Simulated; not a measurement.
Z-matrix (Å, degrees):
```
C
O 1 1.2937
B 1 1.4424 2 148.35
B 2 1.4467 1 74.60 3 179.63
H 3 1.1930 1 118.45 2 95.31
H 3 1.1933 5 122.62 1 -169.71
```
Charge 0, multiplicity 1.

Calculation: frozen-core CCSD(T)/cc-pVTZ // r2SCAN-D4/def2-TZVP.

```
Property                       Result
----------------------  -------------
HF energy               -163.16085 Ha
MP2 correlation energy    -0.55375 Ha
```

Problem. Estimate the CCSD correlation energy, the (T) correction, the total energy and the T1 diagnostic.

Solution. 
| Quantity | Value |
|---|---|
| CCSD correlation energy | -0.58258 Ha |
| (T) correction | -0.02936 Ha |
| CCSD(T) total energy | -163.77278 Ha |
| T1 diagnostic | 0.026 |
